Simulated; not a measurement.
Reactions of CH3InO, SMILES `O=[CH][InH2]`.

Isolated molecules relaxed with PBE0-D4/def2-TZVP; ΔE leaves out vibrations. CCSD(T)/CBS is the MP2 limit (def2-TZVPP, def2-QZVPP) plus CCSD(T) − MP2 in def2-TZVPP, frozen cores. This one scheme is used for every species, atoms too. Functionals use def2-TZVPP. No spin–orbit coupling; open shells (•) take unrestricted orbitals. Spin–orbit coupling would lower the free atoms: a little for C, O; strongly for In. Elements past krypton have def2 core potentials. For Br, Ga, In outer-core shells are correlated without core-valence functions, so the limit isn't a true one: a few kJ/mol of doubt a bond, and 10 to 20 or more in all where bonds break to atoms. Scalar relativity is left out up to krypton. One conformer a species, not always the lowest.

| reaction | PBE-D4 (kcal/mol) | MP2/CBS(def2) (kcal/mol) | ωB97M-V (kcal/mol) | CCSD/CBS(def2) (kcal/mol) | CCSD(T)/CBS(def2) (kcal/mol) |
| --- | --- | --- | --- | --- | --- |
| `O=[CH][InH2]` + CH₃SH → `C[S][InH2]` + `C=O` | -27.4 | -32.0 | -28.3 | -30.0 | -30.1 |
| `O=[CH][InH2]` + `CNC` → `C[N](C)[InH2]` + `C=O` | -9.8 | -15.5 | -10.4 | -12.9 | -13.6 |
| `O=[CH][InH2]` → C• + 3 H• + In• + O• | 441.0 | 434.1 | 431.2 | 420.1 | 429.5 |
| `O=[CH][InH2]` + `CCO` → `CC[O][InH2]` + `C=O` | -12.8 | -17.6 | -14.0 | -16.1 | -16.4 |
| `O=[CH][InH2]` + `COCCO` → `COCCOC=O` + `[InH3]` | -16.7 | -15.2 | -17.5 | -14.5 | -14.8 |
| `O=[CH][InH2]` + HBr → `[Br][InH2]` + `C=O` | -39.0 | -44.8 | -42.1 | -44.0 | -43.1 |
| `O=[CH][InH2]` + `C=N` → `C=[N][InH2]` + `C=O` | -3.3 | -8.1 | -4.8 | -6.2 | -6.3 |
| `O=[CH][InH2]` + `OBF` → `FB[O][InH2]` + `C=O` | -18.1 | -24.2 | -21.2 | -23.2 | -23.2 |
| `O=[CH][InH2]` + `[SH][GaH2]` → `O=C[S][GaH2]` + `[InH3]` | -7.7 | -6.3 | -5.9 | -4.2 | -5.0 |

Largest T1 diagnostic: 0.017, for `O=[CH][InH2]`.

Wall times of runs on species here (2 to 15 atoms): PBE0-D4/def2-TZVPP single point (19 runs), 0.35 to 6 s each on 2 to 4 threads, plus one NVIDIA H100 GPU for one of the runs; PBE0-D4/def2-TZVP vibrational analysis (17 runs), 3.5 s to 5.3 min each on 2 to 4 threads. They ran on various AMD EPYC, Arm Neoverse and Intel Xeon processors (where recorded). Some hosts and some GPUs were shared, so the times are rough. The program was a development build.
